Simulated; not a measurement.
The numbers below are computed, except where a source is named.
Species: Bk69+. Configuration: [Ar] 3d10. Code: a radial shooting solver on a logarithmic mesh with Libxc functionals. Model: Dirac Kohn-Sham, PBEsol, spin-unpolarised, spherical densities, finite nucleus; Fermi nuclear charge, rms radius 5.82 fm (estimated from 0.836 A^(1/3) + 0.57 fm).

Normalised radial functions P(r) = r R(r) (large component), r in bohr:

r	3s1/2	3d3/2
0.0005172	0.4434	0.0001
0.0006419	0.5101	0.0002
0.0007966	0.5841	0.0003
0.0009887	0.6652	0.0004
0.001227	0.7527	0.0006
0.001523	0.8449	0.0010
0.00189	0.9386	0.0016
0.002346	1.0292	0.0025
0.002911	1.1095	0.0041
0.003613	1.1694	0.0067
0.004485	1.1954	0.0110
0.005566	1.1704	0.0181
0.006908	1.0741	0.0299
0.008573	0.8856	0.0494
0.01064	0.5870	0.0814
0.01321	0.1716	0.1333
0.01639	-0.3458	0.2159
0.02034	-0.9152	0.3441
0.02525	-1.4406	0.5362
0.03133	-1.7790	0.8112
0.03889	-1.7638	1.1815
0.04826	-1.2616	1.6405
0.0599	-0.2591	2.1463
0.07434	1.0575	2.6092
0.09226	2.2998	2.8991
0.1145	3.0172	2.8854
0.1421	2.9488	2.5099
0.1764	2.2184	1.8507
0.2189	1.2659	1.1124
0.2717	0.5267	0.5188
0.3372	0.1505	0.1765
0.4185	0.0273	0.0405

3s1/2: eigenvalue -10774.6 eV, 2 radial nodes at r = 0.0142, 0.0627 bohr, <r> = 0.133 bohr, 90 % of the charge inside 0.196 bohr. 3d3/2: eigenvalue -8656.9 eV, 0 radial nodes, <r> = 0.122 bohr, 90 % of the charge inside 0.188 bohr.

Run time: the run behind this took 0.09 s on one thread (processor not recorded).
